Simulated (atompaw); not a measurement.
Pseudopotential generation for Fr: PAW (atompaw), PBE, scalar-relativistic.

| Item | Value |
| --- | --- |
| Element | francium |
| Generator | atompaw 4.2.0.5 |
| Type | PAW |
| Functional | PBE |
| Relativity | scalar-relativistic |
| Frozen core | [Xe] 4f14 5d10 |
| Valence charge | 9 |
| Reference configuration | 6s2 6p6 6d1 7s0 7p0 |
| Partial waves | 6s (bound): rc 2.50 bohr; 7s (bound, empty): rc 3.00 bohr; 6p (bound): rc 3.00 bohr; 7p (bound, empty): rc 3.00 bohr; 6d (bound): rc 3.00 bohr; 6d channel at 0.45 Ry: rc 3.00 bohr |
| Local potential | vpsmatchnc scheme with l = 3 at 0 Ry, radius 2.00 bohr |
| Core correction | smooth core density matched at 2.55 bohr |
| Augmentation charge | besselshape compensation charge, radius 3.00 bohr; PAW radius 3.00 bohr; waves and projectors: custom polynom2 7 10 vanderbiltortho |

All-electron outer shells of the reference configuration (PBE, scalar-relativistic, ld1.x):

```tsv
shell	level (eV)	outermost node (bohr)	outermost maximum (bohr)
5p	-144.18	0.44	0.79
5d	-58.25	0.47	0.90
6s	-29.06	0.88	1.58
6p	-12.81	1.01	1.93
7s	-2.52	2.12	4.47
7p	-0.97	2.80	7.46
6d	-0.61	1.29	4.14
```

Problem. Estimate the cutoffs (Ry, on a coarse ladder) from which the occupation-weighted sum of valence levels, in a spherical-Bessel basis at the reference potential, stays within 10 and 1 mRy of its value at 400 Ry.

Solution. 21 Ry and 45 Ry.

Problem. What does a ghost test show?

Solution. Ghost states, extra bound levels that the all-electron valence spectrum of the same l lacks: s at -136.4 eV, p at -69.5 eV. A true bound ghost makes a file unfit for plane-wave use. The logarithmic derivative shows an extra or strongly shifted pseudo pole above the reference energy (s near 1.58 Ry).

Problem. Is the overlap operator S = 1 + Σ q|β⟩⟨β| positive definite (Bessel basis up to 400 Ry)?

Solution. Yes: its lowest eigenvalue is 0.54 (s channel).

Run time: the atompaw run behind this needed 44 s of wall time on one thread (processor not recorded).
